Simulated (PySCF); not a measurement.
## Diatomics of H with the alkali metals

HF with triple-zeta basis sets in PySCF, for the lowest determinant that a PBE0 search found; no spin–orbit coupling. De refers to high-spin ground-configuration atoms. A positive dipole means M(−)H(+).

| M | basis | reference | state (unpaired electrons) | Re (Å) | ωe (cm⁻¹) | De (eV) | μ (D) |
| --- | --- | --- | --- | --- | --- | --- | --- |
| Li | def2-TZVPP | RHF | singlet (closed shell) | 1.607 | 1429 | 1.46 | -6.06 |
| Na | x2c-TZVPPall | RHF | singlet (closed shell) | 1.912 | 1188 | 0.93 | -7.02 |
| K | def2-TZVPP | RHF | singlet (closed shell) | 2.322 | 971 | 0.82 | -8.97 |
| Rb | def2-TZVPP | RHF | singlet (closed shell) | 2.486 | 909 | 0.75 | -9.66 |
| Cs | def2-TZVPP | RHF | singlet (closed shell) | 2.594 | 852 | 0.84 | -9.61 |
| Fr | cc-pVTZ-X2C/cc-pVTZ-DK | RHF | singlet (closed shell) | 2.638 | 854 | 0.77 | -9.23 |

The shortest bond is that of LiH (1.607 Å), the longest that of FrH (2.638 Å).

The rows differ in basis set, which adds steps of its own.

Down a group the atoms grow and get heavier, so bonds lengthen and wavenumbers fall; this series shows no clear exception.

Spin–orbit coupling is left out. Where the molecule has an RHF reference, its open-shell atoms are computed with UHF. Hartree–Fock leaves out correlation, which carries a large part of most bond energies and some tenths to 1 eV of ionisation energies.
